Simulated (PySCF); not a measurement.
Spinor energies of Fm⁹⁸⁺ (fermium, charge +98)

Start: 1s2. Calculated with PySCF 2.14 in an even-tempered Gaussian basis (14 s from 440 bohr⁻², ratio 2.4; 12 p from 580 bohr⁻², ratio 2.4; 3 d from 1800 bohr⁻², ratio 2.6; 3 f from 2700 bohr⁻², ratio 2.6): generalised Hartree-Fock with the X2C-1e Hamiltonian and a Gaussian nucleus; one run each with spin-orbit coupling (SO) switched off, then screened by Boettger's factors, then bare.

| spinor shell | electrons | ε, spin-free (eV) | ε, screened SO (eV) | ε, bare SO (eV) | weight of nominal j (screened SO) | rms radius, screened SO (bohr) |
| --- | --- | --- | --- | --- | --- | --- |
| 1s1/2 | 2 | -158706.7 | -158706.7 | -158706.7 | 1.000 | 0.0133 |

```csv
quantity,spin-free,screened SO,bare SO
E (hartree),-11754.95323,-11754.95323,-11754.95323
M_J,0,0,0
⟨J²⟩,0.000,0.000,0.000
⟨L²⟩,0.000,0.000,0.000
⟨S²⟩,0.000,0.000,0.000
```

Breit and QED terms are absent; they matter most for the inner s and p1/2 levels.

Densities and radii are taken from the X2C orbitals without a picture-change correction, which distorts them close to the nucleus.

Without spin-orbit coupling the j labels of p, d and f shells carry no meaning; the spin-free column gives the mean over the occupied spinors of each nl shell.
